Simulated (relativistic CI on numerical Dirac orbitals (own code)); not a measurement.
# Calculated levels, Lr⁵¹⁺

Method of calculation: Dirac-Coulomb-Breit CI, separate exchange-only KLI orbitals for each configuration, QED by a radiative potential, unscaled Slater integrals (own radial code, finite nucleus).

Configuration list (outside the closed core [Ar] 3d10): 4s²4p⁶4d¹⁰4f⁶, 4s²4p⁶4d⁹4f⁷, 4s²4p⁶4d¹⁰4f⁵5s, 4s²4p⁵4d¹⁰4f⁷, 4s²4p⁶4d¹⁰4f⁵5p, 4s²4p⁶4d¹⁰4f⁴5s², 4s4p⁶4d¹⁰4f⁷, 4p⁶4d¹⁰4f⁸, 4s²4p⁶4d¹⁰4f⁵6s, 4s²4p⁵4d¹⁰4f⁵5s², 4s²4p⁶4d¹⁰4f⁵7s. Levels of other configurations are missing.

```
No.  Configuration  Term   J  E (cm⁻¹)   %  Next component (%)  Lifetime (s)
 41  4s²4p⁶4d¹⁰4f⁶    ³G   5    585607  28               16 ⁵F      2.21e-05
 42  4s²4p⁶4d¹⁰4f⁶    ³I   6    592241  23               21 ³K      1.13e-05
 43  4s²4p⁶4d¹⁰4f⁶    ³D   1    600938  31               26 ³P      5.08e-06
 44  4s²4p⁶4d¹⁰4f⁶    ³F   3    610359  23               18 ⁷F      2.00e-06
 45  4s²4p⁶4d¹⁰4f⁶    ³P   1    614006  30               22 ⁵F      1.84e-06
 46  4s²4p⁶4d¹⁰4f⁶    ⁷F   6    614171  23               17 ⁵L      2.99e-06
 47  4s²4p⁶4d¹⁰4f⁶    ³F   2    615527  22               19 ³D      1.49e-05
 48  4s²4p⁶4d¹⁰4f⁶    ⁷F   4    628558  27               16 ³G      2.90e-06
 49  4s²4p⁶4d¹⁰4f⁶    ⁷F   5    631936  33               16 ³I      3.02e-06
 50  4s²4p⁶4d¹⁰4f⁶    ³O  10    641215  40               39 ⁵L      6.34e-06
 51  4s²4p⁶4d¹⁰4f⁶    ⁵L   7    643346  31               26 ⁵H      3.92e-06
 52  4s²4p⁶4d¹⁰4f⁶    ³F   2    643350  22               18 ⁷F      2.56e-06
 53  4s²4p⁶4d¹⁰4f⁶    ³D   3    643402  24               19 ³F      1.44e-05
 54  4s²4p⁶4d¹⁰4f⁶    ⁵L   8    650684  42               20 ³K      4.45e-06
 55  4s²4p⁶4d¹⁰4f⁶    ³H   4    652207  32               13 ⁵H      1.24e-05
 56  4s²4p⁶4d¹⁰4f⁶    ⁵L   9    652744  46               23 ³M      8.23e-06
 57  4s²4p⁶4d¹⁰4f⁶    ⁵D   3    658809  28               25 ⁵H      3.72e-06
 58  4s²4p⁶4d¹⁰4f⁶    ³O  11    664558  63               37 ³N      1.42e-05
 59  4s²4p⁶4d¹⁰4f⁶    ⁵H   6    669684  28               24 ⁵I      4.49e-06
 60  4s²4p⁶4d¹⁰4f⁶    ³O  12    670262  51               49 ¹Q      4.17e-01
 61  4s²4p⁶4d¹⁰4f⁶    ⁵I   4    670912  25               20 ³F      4.41e-06
 62  4s²4p⁶4d¹⁰4f⁶    ³I   5    671087  25               18 ⁵F      2.93e-06
 63  4s²4p⁶4d¹⁰4f⁶    ⁵H   5    672046  32               20 ³H      4.28e-06
 64  4s²4p⁶4d¹⁰4f⁶    ⁵G   6    679318  33               14 ³K      5.07e-06
 65  4s²4p⁶4d¹⁰4f⁶    ³P   0    681364  41               24 ¹S      2.85e-06
 66  4s²4p⁶4d¹⁰4f⁶    ³K   7    681382  40               26 ⁵I      6.91e-06
 67  4s²4p⁶4d¹⁰4f⁶    ³K   8    682145  33               31 ³M      7.25e-06
 68  4s²4p⁶4d¹⁰4f⁶    ⁵K   9    683323  32               29 ³N      4.98e-06
 69  4s²4p⁶4d¹⁰4f⁶    ⁵P   1    683565  36               28 ⁵F      2.71e-06
 70  4s²4p⁶4d¹⁰4f⁶    ³F   2    687423  25               20 ¹D      7.76e-06
 71  4s²4p⁶4d¹⁰4f⁶    ⁵G   3    687704  28               22 ³D      3.59e-06
 72  4s²4p⁶4d¹⁰4f⁶    ⁵G   4    690733  25               22 ¹G      4.48e-06
 73  4s²4p⁶4d¹⁰4f⁶    ³H   6    695166  29               23 ⁵G      6.65e-06
 74  4s²4p⁶4d¹⁰4f⁶    ³H   5    695273  23               20 ³I      6.11e-06
 75  4s²4p⁶4d¹⁰4f⁶    ³M   8    696198  44               23 ⁵K      5.57e-06
 76  4s²4p⁶4d¹⁰4f⁶    ³N  10    699169  47               28 ¹N      2.39e-05
 77  4s²4p⁶4d¹⁰4f⁶    ⁵I   6    701707  22               20 ³H      5.56e-06
 78  4s²4p⁶4d¹⁰4f⁶    ³K   7    704518  29               25 ³I      7.17e-06
 79  4s²4p⁶4d¹⁰4f⁶    ⁵G   3    708021  26               23 ³F      3.32e-06
 80  4s²4p⁶4d¹⁰4f⁶    ³D   2    708238  27               20 ⁵D      6.06e-06
 81  4s²4p⁶4d¹⁰4f⁶    ³H   4    710393  26               17 ³F      6.31e-06
 82  4s²4p⁶4d¹⁰4f⁶    ¹M   9    713659  55               35 ³M      1.33e-04
 83  4s²4p⁶4d¹⁰4f⁶    ⁵G   4    714263  21               19 ³F      6.83e-06
 84  4s²4p⁶4d¹⁰4f⁶    ³K   7    714702  28               18 ³L      9.09e-06
 85  4s²4p⁶4d¹⁰4f⁶    ³G   3    718883  33               15 ¹F      6.51e-06
```

Energies count from the lowest computed level; lifetimes are radiative, by E1, M1, E2, M2, E3 decay to levels of this space only.

The mean weight of the leading LS term, summed over parents, in these 45 levels is 32 %, and that of the leading jj configuration (from the same eigenvectors) 83 %, so jj coupling describes them better and the LS labels are nominal.

At this charge energies of transitions that change n are usually good to better than 1 %, and those within a shell (Δn = 0) to a few per cent.

LS names give the leading component of a level, which can be under half, so a name can repeat, a term be missing and a line seem to break the LS rules.

Run time: the run behind this needed 25 s of wall time on one thread (processor not recorded).
